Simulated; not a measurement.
Consider the formal exchange of groups at a Zn–C bond: `O=C[CH2][ZnH]` + `C=C[SiH2][AlH2]` → `[AlH2][SiH2][ZnH]` + `C=CCC=O`.

Calculated with an electronic-structure code (gas phase, PBE0-D4/def2-TZVP geometries, no zero-point term in ΔE). CCSD(T)/CBS is the MP2 limit (def2-TZVPP, def2-QZVPP) plus CCSD(T) − MP2 in def2-TZVPP, frozen cores. Scalar relativity is left out up to krypton. Each species was taken in one conformer, which may not be the lowest.

| species | CCSD/CBS(def2) energy (Eh) |
| --- | --- |
| `O=C[CH2][ZnH]` | -1931.99345 |
| `C=C[SiH2][AlH2]` | -611.33569 |
| `[AlH2][SiH2][ZnH]` | -2312.41877 |
| `C=CCC=O` | -230.91306 |

Work out ΔE.

ΔE = (-2312.41877) + (-230.91306) − (-1931.99345) − (-611.33569) = -0.00269 Eh = -7.1 kJ/mol. CCSD(T)/CBS gives -5.8 kJ/mol.

Largest T1 diagnostic among the species: 0.016.

In def2-TZVPP, CCSD(T) changes the Hartree–Fock value by +5.1 kJ/mol (the triples alone add +1.3 kJ/mol) and MP2 changes it by +13.6 kJ/mol.

Wall-clock times of runs on species here (8 to 11 atoms): PBE0-D4/def2-TZVPP single point (4 runs), 0.8 to 4.3 s each; CCSD(T)/def2-TZVPP single point (2 runs), 28 s to 7.4 min each. They ran on 2 to 4 threads of various AMD EPYC and Arm Neoverse processors. The hosts were shared, and the program was a development build.
